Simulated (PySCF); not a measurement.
C5H7F2NOSi.
SMILES with atom numbers: `[N:1]#[C:2][Si@@H:3]1[CH2:4][C@H:5]([F:6])[O:7][CH2:8][C@@H:9]1[F:10]` (hydrogens: H11 on Si3; H12, H13 on C4; H14 on C5; H15, H16 on C8; H17 on C9)

Method: PySCF, PBE0-D3(BJ)/def2-SVP geometry optimisation, gas phase; density fitting, grid level 1; the optimiser is geomeTRIC in internal coordinates, started from a GFN2-xTB structure with every atom displaced at random (about 0.01 Å).

Step 0: E = -22115.3229 eV
```
atom  x, y, z in Å  |  force x, y, z in eV/Å
N1     -0.2404    3.2139    1.1386   -0.492   3.119   3.019
C2     -0.1140    2.4092    0.3582    0.501  -3.266  -3.269
Si3     0.1172    1.0733   -0.9250    0.566  -0.874   1.203
C4     -1.3057   -0.1414   -0.8941   -1.892   0.971   0.731
C5     -1.2801   -1.0528    0.3224    0.523   0.302   0.966
F6     -1.5812   -0.2859    1.4490    0.204  -0.164  -0.482
O7     -0.0736   -1.7146    0.5273   -0.299   0.286  -0.259
C8      1.0547   -0.9164    0.8785   -1.211   0.137   0.109
C9      1.5475   -0.0694   -0.2712    0.177   0.262  -0.799
F10     2.6474    0.6464    0.1406    0.076   0.273   0.260
H11     0.3889    1.6716   -2.2124    0.093   0.404  -0.680
H12    -1.3139   -0.7710   -1.7689    0.183  -0.388  -0.788
H13    -2.3217    0.3986   -0.8884    1.252  -0.601  -0.063
H14    -2.0571   -1.8273    0.2892    0.037  -0.180  -0.219
H15     0.7914   -0.2712    1.7298    0.076   0.081   0.108
H16     1.8028   -1.6193    1.2094    0.623  -0.387   0.149
H17     1.9187   -0.7318   -1.0836   -0.418   0.026   0.015
```

Step 1: E = -22115.4777 eV
```
atom  x, y, z in Å  |  force x, y, z in eV/Å
N1     -0.4787    3.0967    1.1583    0.147  -0.185  -0.390
C2     -0.1873    2.3430    0.3218    0.020   0.265   0.499
Si3     0.1801    1.0180   -0.9226   -0.269   0.055  -0.127
C4     -1.3105   -0.1265   -0.8881    0.089  -0.006  -0.214
C5     -1.2709   -0.9962    0.3647   -0.190  -0.129  -0.193
F6     -1.4669   -0.1761    1.4444   -0.086  -0.115   0.118
O7     -0.0910   -1.7064    0.5121    0.091   0.084   0.051
C8      1.0432   -0.9458    0.8718    0.133   0.060  -0.034
C9      1.5708   -0.0918   -0.2830    0.098   0.100   0.114
F10     2.6553    0.6304    0.1713    0.046  -0.057  -0.035
H11     0.3678    1.6872   -2.2366    0.145  -0.042   0.000
H12    -1.3236   -0.7670   -1.7895    0.006   0.072   0.147
H13    -2.2020    0.5204   -0.9102   -0.158  -0.258   0.066
H14    -2.0693   -1.7640    0.3609    0.092   0.173   0.025
H15     0.8206   -0.3018    1.7334   -0.013   0.100   0.087
H16     1.8412   -1.6387    1.1803   -0.165  -0.123  -0.028
H17     1.9023   -0.7694   -1.0896    0.015   0.006  -0.085
```

Task: Estimate the geometry and energy of step 2. (The exact step hangs on the optimiser's Hessian estimate; all steps are aligned on step 1, rigid shifts and turns removed.)

Result: E = -22115.5265 eV, largest force 0.248 eV/Å
```
atom  x, y, z in Å  |  force x, y, z in eV/Å
N1     -0.3771    3.1661    1.1502    0.054   0.025  -0.094
C2     -0.1364    2.3814    0.3304    0.006  -0.071   0.111
Si3     0.1632    1.0334   -0.9145   -0.199  -0.008  -0.005
C4     -1.3242   -0.1344   -0.8832    0.112   0.217   0.043
C5     -1.2843   -1.0214    0.3555    0.040  -0.101  -0.039
F6     -1.5430   -0.2505    1.4591    0.034   0.031  -0.009
O7     -0.0848   -1.6951    0.5144   -0.077   0.026   0.034
C8      1.0407   -0.9248    0.8789    0.066   0.011  -0.043
C9      1.5655   -0.0751   -0.2817    0.067   0.008   0.084
F10     2.6633    0.6374    0.1551   -0.039  -0.018  -0.036
H11     0.3891    1.6857   -2.2310    0.047  -0.026  -0.001
H12    -1.3077   -0.7719   -1.7811    0.020   0.000  -0.003
H13    -2.2524    0.4572   -0.9032   -0.072  -0.108  -0.001
H14    -2.0560   -1.8072    0.3184    0.005  -0.005  -0.043
H15     0.8215   -0.2781    1.7443   -0.034   0.019  -0.001
H16     1.8190   -1.6388    1.1845   -0.012  -0.004   0.011
H17     1.8846   -0.7519   -1.0967   -0.021   0.004  -0.009
```

The energy changes by -0.0488 eV. The first-order estimate −F·Δx gives -0.0802 eV and the mean of the old and new forces, exact on a quadratic surface, -0.0495 eV. The step makes an angle of 70° with the force vector and moves no atom by more than 0.123 Å.

What follows is the cost of the whole optimisation. On one thread of an Arm Neoverse N1, shared host with 64 logical CPUs at a one-minute load of 62, this took 4.0 min and 0.87 GiB of memory at its peak.
